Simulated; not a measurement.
H₆B₂, singlet, at a GFN2-xTB geometry; BLYP/def2-SV(P) run with an electronic-structure code.

The input:
Input:
```yaml
crystal:
  periodic: [false, false, false]
  atoms:
    - {symbol: B, position_ang: [0.90405671, 0.00013343, -0.00128492]}
    - {symbol: B, position_ang: [-0.90405671, -0.00013343, 0.00128492]}
    - {symbol: H, position_ang: [-0.00015442, 0.95045980, -0.00994557]}
    - {symbol: H, position_ang: [1.51159528, 0.01074595, 1.00347935]}
    - {symbol: H, position_ang: [1.50873984, -0.01030016, -1.00777209]}
    - {symbol: H, position_ang: [0.00015442, -0.95045980, 0.00994557]}
    - {symbol: H, position_ang: [-1.50873984, 0.01030016, 1.00777209]}
    - {symbol: H, position_ang: [-1.51159528, -0.01074595, -1.00347935]}
basis:
  gaussian:
    orbitals: def2-SV_P_.json
hamiltonian:
  xc: blyp
```
The basis file holds def2-SV(P) in the JSON format of the Basis Set Exchange.

The log (banner, timings and long lists left out):

```
Functional definition: BLYP
480 factors; integrals over basis functions are off by at most 1.0e-3 eV
mean field evaluation 1: about -1443.7520 eV, gradient 2.6e1 eV
mean field evaluation 2: about -1444.1281 eV, gradient 2.6e1 eV
mean field evaluation 4: about -1446.5311 eV, gradient 2.4e-1 eV
mean field evaluation 8: about -1446.5224 eV, gradient 1.5e-3 eV
mean field -1446.52237649 eV, -53.1587168480 hartree, gradient 9.9e-6 eV, S^2 0.000000; 0 other end points of the search recorded, 0 dependent functions left out
reference -1446.52266063 eV, -53.1587272900 hartree; 8, 8 occupied and 32, 32 virtual orbitals, 480 factors
Total energy: -1446.52266063 eV, -53.1587272900 hartree
```
